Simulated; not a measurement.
Results of a calculation; reference values are marked as such.
These are the eigenvalues of the occupied orbitals of an atom or ion with whole-number occupations (hartree). Code: a radial shooting solver on a logarithmic mesh with Libxc functionals. Model: Dirac Kohn-Sham, relativistic LDA (MacDonald-Vosko exchange, VWN5 correlation), spin-unpolarised, spherical densities, finite nucleus; Fermi nuclear charge, rms radius of each element as measured or else 0.836 A^(1/3) + 0.57 fm.

| orbital | eigenvalue |
|---|---|
| 1s1/2 | -5234.627 |
| 2s1/2 | -1240.368 |
| 2p1/2 | -1214.233 |
| 2p3/2 | -1019.656 |
| 3s1/2 | -500.5473 |
| 3p1/2 | -491.0792 |

Which element is it, and in what charge state? The configuration may be excited. Open shells, if any, fill j = l - 1/2 first.

Answer. Z = 98, californium, charge +84: Cf84+ in [Ne] 3s2 3p2. The list shows which subshells hold electrons but not how many an open one holds; the 1s level, -5234.6 hartree, gives Z - s = 102.3 by -(Z - s)^2/2, which with screening and relativity narrows Z to a few neighbours, and the depths of the outer levels then fix element, charge and occupations together.

The run behind this took 0.05 s of wall time on one thread (processor not recorded).
